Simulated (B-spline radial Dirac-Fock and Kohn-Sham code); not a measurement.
# No⁺: scattering cross sections and density moments

System: the No⁺ ion, configuration 1s2 2s2 2p6 3s2 3p6 3d10 4s2 4p6 4d10 4f14 5s2 5p6 5d10 5f13 6s2 6p6 7s2 (an excited configuration).

Input file task.json (cfg lists n, l and occupation; rrms is the nuclear radius in fm):

```json
{"items": [{
  "Z": 102,
  "q": 1,
  "cfg": [[1, 0, 2], [2, 0, 2], [2, 1, 6], [3, 0, 2], [3, 1, 6], [3, 2, 10], [4, 0, 2], [4, 1, 6], [4, 2, 10], [4, 3, 14], [5, 0, 2], [5, 1, 6], [5, 2, 10], [5, 3, 13], [6, 0, 2], [6, 1, 6], [7, 0, 2]],
  "A": 259,
  "rrms": 5.8989,
  "do": ["scatter"],
  "s": [0.0, 0.05, 0.1, 0.15, 0.2, 0.25, 0.3, 0.35, 0.4, 0.45, 0.5, 0.6, 0.7, 0.8, 0.9, 1.0, 1.1, 1.2, 1.4, 1.6, 1.8, 2.0, 2.5, 3.0, 3.5, 4.0, 5.0, 6.0],
  "pz": [0, 0.1, 0.2, 0.3, 0.4, 0.5, 0.6, 0.8, 1.0, 1.2, 1.4, 1.6, 1.8, 2.0, 2.5, 3.0, 4.0, 5.0, 7.0, 10.0, 15.0, 20.0, 30.0, 40.0, 60.0, 100.0],
  "hv_scatter": [1000, 2000, 5000, 8047.8, 10000, 17479.3, 20000, 500000]
}]}
```

Command: `python xray_run.py task.json out`

The computed values come from a radial atomic solver: configuration-average Dirac-Fock orbitals.

- Sum of ⟨r⟩: 55.38 bohr
- Sum of ⟨r²⟩: 72.85 bohr²
- Sum of ⟨1/r⟩: 957.10 per bohr
- Langevin diamagnetic susceptibility: -57.7 × 10⁻⁶ cm³/mol
- Lamb shielding (α²/3)Σ⟨1/r⟩: 16990 ppm

Coherent scattering is the Thomson cross section weighted by f₀², without anomalous dispersion; incoherent scattering is Klein-Nishina weighted by S. The Lamb formula is the non-relativistic shielding expression. Electron correlation is left out.

```
hν (keV)  coherent (b)  incoherent (b)  incoherent per electron (b)
       1          6571           1.287                       0.0127
       2          6083           3.571                       0.0354
       5          4455           9.727                       0.0963
  8.0478          3262           14.71                        0.146
      10          2737           17.43                        0.173
 17.4793          1593           25.40                        0.251
      20          1368           27.38                        0.271
     500         7.614           28.24                        0.280
```

Incoherent scattering overtakes coherent scattering between 20 and 500 keV.
